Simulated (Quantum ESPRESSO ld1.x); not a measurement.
The numbers below are computed, except where a source is named.
ld1.x (Quantum ESPRESSO 7.5) input

```
 &input
    zed=87.0,
    iswitch=1,
    rel=0,
    dft='REVPBE',
    config='[Rn] 7s1',
    verbosity='high',
    prefix='ld1',
    max_out_wfc=37,
    file_charge='ld1.rho',
 /
```

It prints (banner and zero overlaps left out):

```
     Program LD1 v.7.5 starts

     --------------------------- All-electron run ----------------------------

     atomic number is 87.00
     dft =REVPBE   lsd =0 sic =0 latt =0  beta=0.20 tr2=1.0E-14
     Exchange-correlation= REVPBE
                           (   1   4   4   4   0   0   0)
     mesh =2009 r(mesh) =  99.29467 a.u. xmin = -7.00 dx = 0.00800
     1 Ry =  13.60569312 eV

     n l     nl                  e(Ry)          e(Ha)          e(eV)
     1 0     1S 1( 2.00)   -6570.818526640   -3285.409263320 -89400.5404403
     2 0     2S 1( 2.00)   -1124.032972366    -562.016486183 -15293.2476821
     2 1     2P 1( 6.00)   -1085.054220169    -542.527110084 -14762.9147414
     3 0     3S 1( 2.00)    -276.046960797    -138.023480399  -3755.8102361
     3 1     3P 1( 6.00)    -257.248999534    -128.624499767  -3500.0509439
     4 0     4S 1( 2.00)     -65.825057346     -32.912528673   -895.5955301
     4 1     4P 1( 6.00)     -57.355362508     -28.677681254   -780.3594612
     3 2     3D 1(10.00)    -222.169178819    -111.084589409  -3022.7656684
     5 0     5S 1( 2.00)     -13.033739589      -6.516869794   -177.3330611
     5 1     5P 1( 6.00)      -9.953621696      -4.976810848   -135.4259223
     4 2     4D 1(10.00)     -41.640606377     -20.820303189   -566.5493118
     6 0     6S 1( 2.00)      -1.672394280      -0.836197140    -22.7540833
     5 2     5D 1(10.00)      -4.719494411      -2.359747205    -64.2119927
     4 3     4F 1(14.00)     -20.078448382     -10.039224191   -273.1812071
     6 1     6P 1( 6.00)      -0.926484972      -0.463242486    -12.6054702
     7 0     7S 1( 1.00)      -0.139335991      -0.069667996     -1.8957627

     final scf error:  4.7E-15 reached in  51 iterations

     Etot =  -44959.978852 Ry,  -22479.989426 Ha, -611711.675083 eV

     Ekin =   44950.265333 Ry,   22475.132666 Ha,  611579.515914 eV
     Encl = -106788.255629 Ry,  -53394.127815 Ha,-1452928.235228 eV
     Eh   =   17675.040454 Ry,    8837.520227 Ha,  240481.176355 eV
     Exc  =    -797.029010 Ry,    -398.514505 Ha,  -10844.132124 eV
```

Run on one thread of a shared host, so times are rough (Intel(R) Xeon(R) Processor @ 2.60GHz): 0.55 s of CPU time, 0.86 s wall, 51 iterations on 2009 mesh points.
